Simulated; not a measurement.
A set of 12 reactions (silylene extrusion), with CCSD(T)/CBS values in kJ/mol:

```tsv
reaction	ΔE
`C[SiH](O)O[Si](C)(O)O` → `CO[SiH](C)O` + `O[Si]O`	378.8
`C[Si](O)(F)F` → `F[Si]F` + CH₃OH	381.9
`BO[SiH2]S` → `BO` + `[SiH]S`	253.2
`C=C[SiH](Cl)Br` → `C=CCl` + `[SiH]Br`	355.5
`C[SiH](S)CO` → CH₃OH + `C[Si]S`	159.7
`CSC[SiH2]O` → `CSCO` + `[SiH2]`	404.6
`CO[SiH](F)[Se]C` → `CO[Si]F` + `C[SeH]`	199.6
`CS[SiH](F)S` → H–F + `CS[Si]S`	262.1
`O[Si](O)(F)Cl` → `F[Si]Cl` + `OO`	726.5
`CO[SiH2][AlH2]` → `C[O][AlH2]` + `[SiH2]`	176.7
`N#C[SiH](Cl)[SiH2]F` → `N#C[SiH2]Cl` + `F[SiH]`	190.9
`NC[SiH](N)F` → `NCF` + `N[SiH]`	353.8
```

Calculated with an electronic-structure code (gas phase, PBE0-D4/def2-TZVP geometries, no zero-point term in ΔE). CBS: MP2 limit from def2 TZ/QZ plus the TZ coupled-cluster correction, frozen cores. Small cases extrapolate CCSD(T) itself. Functionals use def2-TZVPP. B3LYP here is the variant with VWN-RPA as its local correlation; programs differ in this. For Br, Se outer-core shells are correlated without core-valence functions, which leaves a few kJ/mol of doubt a bond. Scalar relativity is left out up to krypton. One conformer a species, not always the lowest.

Q: Give the mean, mean absolute and largest difference (level minus CCSD(T)/CBS, kJ/mol) for: PBE-D4, B3LYP-D4, ωB97M-V, B2PLYP, PBE, r2SCAN, B3LYP, HF/def2-TZVPP, MP2/def2-TZVPP, CCSD/def2-TZVPP, CCSD(T)/def2-TZVPP, MP2/def2-QZVPP, SCS-MP2/def2-QZVPP, CCSD/CBS(def2). (Best estimate.)

A: The calculation gave: 
```json
{"level": "PBE-D4", "mean": "-17.8", "mean absolute": "21.6", "largest": "-67.0"}
{"level": "B3LYP-D4", "mean": "-13.4", "mean absolute": "13.4", "largest": "-37.9"}
{"level": "ωB97M-V", "mean": "-10.6", "mean absolute": "10.8", "largest": "-28.1"}
{"level": "B2PLYP", "mean": "-12.3", "mean absolute": "12.3", "largest": "-22.5"}
{"level": "PBE", "mean": "-27.6", "mean absolute": "28.5", "largest": "-75.7"}
{"level": "r2SCAN", "mean": "8.1", "mean absolute": "9.4", "largest": "20.1"}
{"level": "B3LYP", "mean": "-28.9", "mean absolute": "28.9", "largest": "-52.0"}
{"level": "HF/def2-TZVPP", "mean": "-6.5", "mean absolute": "14.5", "largest": "-26.3"}
{"level": "MP2/def2-TZVPP", "mean": "11.8", "mean absolute": "11.8", "largest": "20.5"}
{"level": "CCSD/def2-TZVPP", "mean": "-8.0", "mean absolute": "8.3", "largest": "-15.0"}
{"level": "CCSD(T)/def2-TZVPP", "mean": "-8.0", "mean absolute": "8.0", "largest": "-16.8"}
{"level": "MP2/def2-QZVPP", "mean": "16.5", "mean absolute": "16.5", "largest": "27.8"}
{"level": "SCS-MP2/def2-QZVPP", "mean": "4.9", "mean absolute": "5.3", "largest": "10.7"}
{"level": "CCSD/CBS(def2)", "mean": "0.0", "mean absolute": "2.8", "largest": "7.9"}
```

The largest T1 diagnostic in the set is 0.016, for `[SiH]S` (customary mark 0.02).

CCSD(T)/CBS is a level of theory with its own doubt, and the functionals carry their triple-zeta basis error, so these figures describe this set and don't rank the functionals.

Wall-clock times of runs on species here (2 to 18 atoms): PBE-D4/def2-TZVPP single point (34 runs), 0.2 to 15 s each on 2 to 4 threads, plus one NVIDIA H100 GPU for 3 of the runs; B3LYP-D4/def2-TZVPP single point (34 runs), 0.25 to 12 s each on 2 to 4 threads, plus one NVIDIA H100 GPU for 3 of the runs; wB97M-V/def2-TZVPP single point (34 runs), 0.55 to 20 s each on 2 to 4 threads, plus one NVIDIA H100 GPU for 3 of the runs; CCSD(T)/def2-TZVPP single point (34 runs), 0.25 s to 9.1 min each on 2 to 4 threads, plus one NVIDIA H100 GPU for 5 of the runs; CCSD(T)/def2-QZVPP single point (15 runs), 0.75 s to 2.1 min each on 2 to 4 threads, plus one NVIDIA H100 GPU for 3 of the runs; PBE0-D4/def2-TZVP vibrational analysis (28 runs), 0.9 s to 3.5 min each on 2 to 4 threads. They ran on various AMD EPYC, Arm Neoverse and Intel Xeon processors (where recorded). Some hosts and some GPUs were shared, so the times are rough. The program was a development build.
